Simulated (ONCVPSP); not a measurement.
# erbium (Er): ONCV pseudisation with PBEsol, scalar-relativistic reference atom.

The input file (ONCVPSP 4.0.1):

```
# ATOM AND REFERENCE CONFIGURATION
# atsym  z   nc   nv     iexc    psfile
  Er 68.00   10    4  -116133      upf
#
#   n    l    f
    1    0    2.00
    2    0    2.00
    2    1    6.00
    3    0    2.00
    3    1    6.00
    3    2   10.00
    4    0    2.00
    4    1    6.00
    4    2   10.00
    4    3   11.00
    5    0    2.00
    5    1    6.00
    5    2    1.00
    6    0    2.00
#
# PSEUDOPOTENTIAL AND OPTIMIZATION
# lmax
    2
#
#   l,   rc,      ep,       ncon, nbas, qcut
    0    1.90    0.00    4    7    7.60
    1    1.70    0.00    5    9    8.00
    2    3.65    0.00    5   10    5.10
#
# LOCAL POTENTIAL
# lloc, lpopt,  rc(5),   dvloc0
    4    5    1.15    4.00
#
# VANDERBILT-KLEINMAN-BYLANDER PROJECTORs
# l, nproj, debl
    0    2    1.00
    1    1    3.20
    2    2    3.40
#
# MODEL CORE CHARGE
# icmod, fcfact, rcfact
    3    4.50    1.55
#
# LOG DERIVATIVE ANALYSIS
# epsh1, epsh2, depsh
   -4.00    5.00    0.02
#
# OUTPUT GRID
# rlmax, drl
    6.00    0.01
#
# TEST CONFIGURATIONS
# ncnf
    4
# nvcnf
#   n    l    f
    4
    5    0    2.00
    5    1    6.00
    5    2    1.00
    6    0    1.00
#
    4
    5    0    2.00
    5    1    6.00
    5    2    1.00
    6    0    0.00
#
    4
    5    0    2.00
    5    1    6.00
    5    2    0.00
    6    0    0.00
#
    4
    5    0    2.00
    5    1    6.00
    5    2    0.00
    6    0    2.00
#
```

Command:

```bash
oncvpsp.x < Er.dat > Er.out
```

Resulting log (shortened: citation, most of the input echo, consistency checks and plot data are left out):

```
ONCVPSP  (Optimized Norm-Conservinng Vanderbilt PSeudopotential)
scalar-relativistic version 4.0.1

#   n    l    f        energy (Ha)
    1    0    2.00    -2.1079792E+03
    2    0    2.00    -3.5436406E+02
    2    1    6.00    -3.1346725E+02
    3    0    2.00    -7.9622247E+01
    3    1    6.00    -6.7184724E+01
    3    2   10.00    -5.1614499E+01
    4    0    2.00    -1.5917862E+01
    4    1    6.00    -1.1822622E+01
    4    2   10.00    -6.3387558E+00
    4    3   11.00    -3.4963965E-01
    5    0    2.00    -2.0596544E+00
    5    1    6.00    -1.0942053E+00
    5    2    1.00    -7.7447925E-02
    6    0    2.00    -1.6291379E-01

Reference configufation results
  iterations    35
  all-electron total energy (Ha)   -1.30820034D+04

Begin loop to  construct optimized pseudo wave functions
and semi-local pseudopoentials for all angular momenta

Calculating optimized projector #   1

 for l=   0

    Fraction of norm inside rc  0.933536
    Optimizing pswf for qcut=   7.59 a_B^-1,  ecut=  28.84 Ha
    Residual kinetic energy error=  1.65D-07 Ha

    Energy error per electron        Cutoff
         Ha          eV             Ha
         0.01000     0.27211       13.47
         0.00100     0.02721       17.70
         0.00010     0.00272       21.17
         0.00001     0.00027       23.85

Calculating optimized projector #   2

 for l=   0

    Fraction of norm inside rc  0.049018
    Optimizing pswf for qcut=   7.59 a_B^-1,  ecut=  28.84 Ha
    Residual kinetic energy error=  5.79D-08 Ha

    Energy error per electron        Cutoff
         Ha          eV             Ha
         0.01000     0.27211       10.09
         0.00100     0.02721       15.49
         0.00010     0.00272       19.80
         0.00001     0.00027       23.19

Calculating optimized projector #   1

 for l=   1

    Fraction of norm inside rc  0.721342
    Optimizing pswf for qcut=   7.99 a_B^-1,  ecut=  31.94 Ha
    Residual kinetic energy error=  1.34D-05 Ha

    Energy error per electron        Cutoff
         Ha          eV             Ha
         0.01000     0.27211       17.83
         0.00100     0.02721       23.82
         0.00010     0.00272       28.19
         0.00001     0.00027       35.98

   Wellstate for l =  2  n = 10
     eigenvalue =   3.3226
     asymptotic potential =   3.8226
     half-point radius =  6.5755

Calculating optimized projector #   1

 for l=   2

    Fraction of norm inside rc  0.766657
    Optimizing pswf for qcut=   5.10 a_B^-1,  ecut=  13.01 Ha
    Residual kinetic energy error=  6.08D-09 Ha

    Energy error per electron        Cutoff
         Ha          eV             Ha
         0.01000     0.27211        5.52
         0.00100     0.02721        7.39
         0.00010     0.00272        8.90
         0.00001     0.00027       10.21

Calculating optimized projector #   2

 for l=   2

    Fraction of norm inside rc  0.188303
    Optimizing pswf for qcut=   5.10 a_B^-1,  ecut=  13.01 Ha
    Residual kinetic energy error=  6.05D-07 Ha

    Energy error per electron        Cutoff
         Ha          eV             Ha
         0.01000     0.27211        8.25
         0.00100     0.02721        9.91
         0.00010     0.00272       10.82
         0.00001     0.00027       11.68

Construct Vanderbilt / Kleinmman-Bylander projectors

B matrix Hermiticity error, ll=   0
   1   2    1.7887E-04

  Orthonormal projector coefficients  1.0912E+01  1.3522E+00

B matrix Hermiticity error, ll=   2
   1   2    1.3447E-04

  Orthonormal projector coefficients  3.4696E+00 -6.4885E-01

Model core correction analysis
  based on d2Exc/dn_idn_j

d2excae - all-electron derivatives

   -2.586103D-02   -2.267047D-02   -7.539754D-03   -1.506548D-03
   -2.267045D-02   -2.315212D-02   -1.119275D-02   -2.853593D-03
   -7.539697D-03   -1.119260D-02   -1.787822D-02   -1.713179D-02
   -1.506437D-03   -2.853237D-03   -1.712613D-02   -2.595806D-02

d2excps - pseudofunction derivatives with no core correction

   -4.411699D-02   -3.312878D-02   -8.961442D-03   -2.836159D-03
   -3.313010D-02   -3.123708D-02   -1.301878D-02   -3.593683D-03
   -8.961500D-03   -1.301855D-02   -1.995714D-02   -1.786845D-02
   -2.836464D-03   -3.593325D-03   -1.786266D-02   -2.651074D-02

rms 2nd derivative error    6.317057E-03

rmatch, rhocmatch    1.0875    6.0709

Teter function model core charge with specified parameters

d2excps - pseudofunction derivatives with core correction

   -2.368377D-02   -2.049563D-02   -6.731107D-03   -1.643844D-03
   -2.049556D-02   -2.126520D-02   -1.074879D-02   -3.040559D-03
   -6.730935D-03   -1.074858D-02   -1.895669D-02   -1.770302D-02
   -1.643746D-03   -3.040282D-03   -1.769701D-02   -2.631614D-02

rms 2nd derivative error    1.159591E-03

Pseudoatom total energy  -40.014370

Diagnostic tests using Vanderbilt-Kleinman-Bylander pseudopotentials
  1 or more projectors used as specified by nproj input data

   l    rcore       rmatch      e in        delta e   norm test  slope test

   0   1.9083275   1.9662685  -2.0596544   0.0000009   1.0001558   1.0001510
   0   1.9083275   1.9662685  -0.1629138   0.0000023   1.0000337   1.0000283

   1   1.7033005   1.7550164  -1.0942053  -0.0000074   0.9999964   1.0000111

   2   3.6629653   3.7741809  -0.0774479  -0.0000001   0.9999765   0.9999779
   2   3.6629653   3.7741809   3.3225521   0.0000226   1.0000268   1.0000268

 Testing for bound ghosts
   n   l    E NL Schr. Eq   E Basis Diag.   E Cutoff

   1   0       -2.059654       -2.059615     52.23
   2   0       -0.162911       -0.112548     52.23

   2   1       -1.094213       -1.094074    104.35

   3   2       -0.077448       -0.077213     41.32

 Testing for highly-localized positive-energy ghosts
       l    <radius>/rc     E Basis Diag.   E Cutoff

       0        0.279661        4.302896     52.23  WARNING - GHOST(+)

Test configuration 0

   n   l     f        eae           eps        diff
   1   0  2.0000-2107.97920193
   2   0  2.0000 -354.36405516
   2   1  6.0000 -313.46724506
   3   0  2.0000  -79.62224658
   3   1  6.0000  -67.18472397
   3   2 10.0000  -51.61449939
   4   0  2.0000  -15.91786195
   4   1  6.0000  -11.82262235
   4   2 10.0000   -6.33875582
   4   3 11.0000   -0.34963965
   5   0  2.0000   -2.05965437   -2.05965350    8.67D-07
   5   1  6.0000   -1.09420527   -1.09421269   -7.42D-06
   5   2  1.0000   -0.07744793   -0.07744807   -1.42D-07
   6   0  2.0000   -0.16291379   -0.16291146    2.33D-06

    Total energies and differences
      AE_ref= -1.30820034D+04  AE_tst= -1.30820034D+04  dif=  0.00D+00
      PS_ref= -4.00143701D+01  PS_tst= -4.00143701D+01  dif=  2.84D-14
      PSP excitation error= -2.84D-14

Test configuration 1

   n   l     f        eae           eps        diff
   1   0  2.0000-2108.22274407
   2   0  2.0000 -354.60633952
   2   1  6.0000 -313.70960343
   3   0  2.0000  -79.86416839
   3   1  6.0000  -67.42665430
   3   2 10.0000  -51.85641383
   4   0  2.0000  -16.15990274
   4   1  6.0000  -12.06468784
   4   2 10.0000   -6.58080589
   4   3 11.0000   -0.59159833
   5   0  2.0000   -2.30195222   -2.30438272   -2.43D-03
   5   1  6.0000   -1.33633132   -1.33794567   -1.61D-03
   5   2  1.0000   -0.29959691   -0.29998616   -3.89D-04
   6   0  1.0000   -0.36082376   -0.36083710   -1.33D-05

    Total energies and differences
      AE_ref= -1.30820034D+04  AE_tst= -1.30817436D+04  dif=  2.60D-01
      PS_ref= -4.00143701D+01  PS_tst= -3.97544458D+01  dif=  2.60D-01
      PSP excitation error= -8.42D-05

Test configuration 2

   n   l     f        eae           eps        diff
   1   0  2.0000-2108.50940154
   2   0  2.0000 -354.89110229
   2   1  6.0000 -313.99449370
   3   0  2.0000  -80.14795074
   3   1  6.0000  -67.71045509
   3   2 10.0000  -52.14025216
   4   0  2.0000  -16.44398787
   4   1  6.0000  -12.34886428
   4   2 10.0000   -6.86504271
   4   3 11.0000   -0.87561391
   5   0  2.0000   -2.58663577   -2.59368332   -7.05D-03
   5   1  6.0000   -1.61939661   -1.62418834   -4.79D-03
   5   2  1.0000   -0.55497952   -0.55599411   -1.01D-03

    Total energies and differences
      AE_ref= -1.30820034D+04  AE_tst= -1.30812765D+04  dif=  7.27D-01
      PS_ref= -4.00143701D+01  PS_tst= -3.92874809D+01  dif=  7.27D-01
      PSP excitation error= -3.94D-05

Test configuration 3

psatom: WARNING lschvkbb convergence error n,l,iter=   3   2   3
ea(ii),et,emin,emax -7.744807E-02 -8.519287E-02 -8.519287E-02 -8.519287E-02
run_config: WARNING for fully non-local PS atom, stg. 1
 WARNING no output for configuration 4

Test configuration 4

   n   l     f        eae           eps        diff
   1   0  2.0000-2108.30273614
   2   0  2.0000 -354.68972255
   2   1  6.0000 -313.79291804
   3   0  2.0000  -79.94553716
   3   1  6.0000  -67.50804180
   3   2 10.0000  -51.93826080
   4   0  2.0000  -16.24182445
   4   1  6.0000  -12.14693009
   4   2 10.0000   -6.66367781
   4   3 11.0000   -0.67453363
   5   0  2.0000   -2.38603332   -2.38891760   -2.88D-03
   5   1  6.0000   -1.41439210   -1.41716778   -2.78D-03
   6   0  2.0000   -0.39411052   -0.39450776   -3.97D-04

    Total energies and differences
      AE_ref= -1.30820034D+04  AE_tst= -1.30817956D+04  dif=  2.08D-01
      PS_ref= -4.00143701D+01  PS_tst= -3.98064667D+01  dif=  2.08D-01
      PSP excitation error= -7.07D-05
```

The run took about 7.5 s on one core of a shared server CPU.
